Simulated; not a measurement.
C6H17N2Si, SMILES CC[N][SiH2]N(CC)CC (connectivity only; charge and spin as stated), charge -1, multiplicity 1. Atoms are numbered in the order given.

```xyz
26

C      3.4634     1.3274    -0.0741
C      3.0270    -0.1412     0.0903
N      1.7013    -0.3641    -0.3686
Si     0.5132    -1.2200     0.4075
N     -1.0616    -0.3885     0.2800
C     -2.3106    -1.0793     0.4463
C     -3.3048    -0.9063    -0.7129
C     -1.0982     1.0604     0.3298
C     -0.9744     1.7337    -1.0423
H      4.5149     1.4829     0.2334
H      2.8149     1.9807     0.5311
H      3.3510     1.6298    -1.1272
H      3.7864    -0.7552    -0.4592
H      3.1893    -0.4081     1.1682
H      0.8217    -1.4712     1.8941
H      0.0923    -2.6058    -0.0776
H     -2.0935    -2.1533     0.5590
H     -2.8230    -0.7704     1.3870
H     -2.8444    -1.2388    -1.6544
H     -3.5973     0.1472    -0.8312
H     -4.2214    -1.4940    -0.5352
H     -0.2618     1.4258     0.9498
H     -2.0293     1.3881     0.8333
H     -1.8019     1.4421    -1.7059
H     -0.9733     2.8337    -0.9439
H     -0.0261     1.4094    -1.4914
```
Charge -1, spin multiplicity 1.

Geometry optimised at B3LYP-D3(BJ)/def2-SVPD. The multiplicity is an assumed one; no other spin state was optimised. The isomer is the one that the SMILES or the coordinates give; other isomers of the formula were not compared. The values are those of a single conformer.

Two levels are set side by side: PBE-D3(BJ)/def2-SVPD and B3LYP-D3(BJ)/def2-SVPD. Each level has its own optimised geometry; the coordinates shown are those of the second. Differences are taken from unrounded values.

| quantity | B3LYP-D3(BJ) |
|---|---|
| mean bond length (Å) | 1.281 |
| bond C1–C2 (Å) | 1.541 |
| bond C2–N3 (Å) | 1.420 |
| bond N3–Si4 (Å) | 1.657 |
| bond Si4–N5 (Å) | 1.785 |
| bond N5–C6 (Å) | 1.437 |
| bond N5–C8 (Å) | 1.450 |
| bond C6–C7 (Å) | 1.537 |
| bond C8–C9 (Å) | 1.533 |
| bond C1–H10 (Å) | 1.106 |
| bond C1–H11 (Å) | 1.102 |
| bond C1–H12 (Å) | 1.101 |
| bond C2–H13 (Å) | 1.121 |
| bond C2–H14 (Å) | 1.122 |
| bond Si4–H15 (Å) | 1.539 |
| bond Si4–H16 (Å) | 1.527 |
| bond C6–H17 (Å) | 1.101 |

Q: What does PBE-D3(BJ) give, and how far is it from B3LYP-D3(BJ)? (The exact figures need the calculation; the answer reports its results.)

A: 
| quantity | PBE-D3(BJ) | PBE-D3(BJ) minus B3LYP-D3(BJ) |
|---|---|---|
| mean bond length (Å) | 1.288 | 0.008 |
| bond C1–C2 (Å) | 1.544 | 0.003 |
| bond C2–N3 (Å) | 1.424 | 0.003 |
| bond N3–Si4 (Å) | 1.671 | 0.014 |
| bond Si4–N5 (Å) | 1.799 | 0.014 |
| bond N5–C6 (Å) | 1.438 | 0.001 |
| bond N5–C8 (Å) | 1.452 | 0.002 |
| bond C6–C7 (Å) | 1.540 | 0.003 |
| bond C8–C9 (Å) | 1.536 | 0.003 |
| bond C1–H10 (Å) | 1.114 | 0.008 |
| bond C1–H11 (Å) | 1.110 | 0.008 |
| bond C1–H12 (Å) | 1.109 | 0.008 |
| bond C2–H13 (Å) | 1.129 | 0.009 |
| bond C2–H14 (Å) | 1.132 | 0.009 |
| bond Si4–H15 (Å) | 1.553 | 0.014 |
| bond Si4–H16 (Å) | 1.540 | 0.013 |
| bond C6–H17 (Å) | 1.111 | 0.009 |

Exact exchange shortens and stiffens bonds; PBE has none. Differences between two approximate levels are no errors against the true value.
